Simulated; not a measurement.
Results of a calculation; reference values are marked as such.
Kinetic energies: the exact non-interacting value of the Kohn-Sham orbitals and orbital-free approximations, as 100 (|E| - |E exact|)/|E exact|, negative where the magnitude is too small. Species: Sn3+ [Kr] 4d10 5s1; Ir44+ [Ar] 3d10 4s2 4p3; Rg [Rn] 5f14 6d10 7s1; Ga+ [Ar] 3d10 4s2. Code: a radial shooting solver on a logarithmic mesh with Libxc functionals. Model: non-relativistic Kohn-Sham, PBE, spin-polarised, spherical densities, point nucleus. Every spin shell is full or empty, so the densities are truly spherical. Functionals are evaluated on that one density, not self-consistently.

functional,Sn3+,Ir44+,Rg,Ga+
exact (hartree),6020.70,15507.3,40074.9,1923.07
Thomas-Fermi,-5.29,-5.02,-4.14,-6.26
von Weizsacker,-58.42,-60.53,-68.31,-51.19
TF + vW,+36.29,+34.44,+27.55,+42.55
TF + vW/9,-0.67,-0.64,-0.62,-0.84
TF + vW/5,+3.03,+2.87,+2.20,+3.50
LC94,+0.08,+0.08,+0.04,-0.07
APBEK,+0.13,+0.12,+0.05,+0.02
revAPBEK,+0.31,+0.29,+0.17,+0.25
Perdew 92,-0.66,-0.63,-0.61,-0.82
Thakkar,-0.56,-0.62,-0.86,-0.53
Pearson,-0.91,-0.88,-0.74,-1.24
LKT,+19.21,+18.17,+14.08,+23.07
PG1,+15.10,+14.28,+10.94,+18.26
DePristo-Kress,-0.09,-0.10,-0.20,-0.16
Ernzerhof,-0.39,-0.36,-0.45,-0.46

Time and hardware: 4 timed runs behind this needed 0.11 to 0.27 s of wall time each, on one thread (processor not recorded).
